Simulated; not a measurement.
Isolated molecules relaxed with PBE0-D4/def2-TZVP; ΔE leaves out vibrations. CCSD(T)/CBS adds triple-zeta CCSD(T) − MP2 to the extrapolated MP2 energy (def2 sets, frozen cores). This one scheme is used for every species. Functionals use def2-TZVPP. For Ti outer-core shells are correlated without core-valence functions, which leaves a few kJ/mol of doubt a bond. Scalar relativity is left out up to krypton. One conformer a species, not always the lowest.

`C[SiH2][S][Ti]([Cl])([Cl])[Cl]` → `C[S][Ti]([Cl])([Cl])[Cl]` + `[SiH2]`  (silylene formation by 1,1-elimination)

```
             level  ΔE (eV)  difference from CCSD(T)/CBS
            PBE-D4     3.77                        -0.01
         r2SCAN-D4     3.98                         0.20
           PBE0-D4     3.89                         0.11
        r2SCANh-D4     4.00                         0.22
      CAM-B3LYP-D4     3.76                        -0.02
           ωB97M-V     3.72                        -0.06
            B2PLYP     3.66                        -0.12
              PBE0     3.77                        -0.01
           r2SCANh     3.96                         0.18
           r2SCAN0     3.97                         0.19
             BHLYP     3.63                        -0.15
           LC-ωPBE     3.91                         0.13
       HF/def2-SVP     3.47                        -0.31
SCS-MP2/def2-TZVPP     3.77                        -0.01
     HF/def2-QZVPP     3.48                        -0.30
    CCSD/CBS(def2)     3.72                        -0.06
       CCSD(T)/CBS     3.78                            0
```

Largest T1 diagnostic among the species: 0.026, so the coupled-cluster value is less sure than usual.

The D4 term adds +0.22 eV with B3LYP and +0.13 eV with PBE0; it sums over pairs of atoms, weighted by their polarisabilities, and B3LYP, whose exchange is more repulsive, gets the larger term. From PBE to PBE0 (25 % exact exchange), in def2-TZVPP and without D4, ΔE moves by +0.14 eV.

B3LYP here is the variant with VWN-RPA as its local correlation; programs differ in this.

CCSD(T)/CBS has its own doubt, a few kJ/mol and more with outer-core shells, so smaller differences from it don't rank the levels.

Wall times of runs on species here (3 to 12 atoms): CCSD(T)/def2-QZVPP single point, 2.1 s on 2 threads; CAM-B3LYP-D4/def2-TZVPP single point (3 runs), 0.3 to 9 s each on 2 to 8 threads, plus one NVIDIA H100 GPU for one of the runs; LC-wPBE/def2-TZVPP single point (2 runs), 3.3 to 16 s each on 3 to 8 threads, plus one NVIDIA H100 GPU for one of the runs; PBE0-D4/def2-TZVP vibrational analysis (3 runs), 0.9 s to 3.6 min each on 2 to 8 threads, plus one NVIDIA H100 GPU for one of the runs. The processor was Arm Neoverse V2 (where recorded). Some hosts and some GPUs were shared, so the times are rough. The program was a development build.
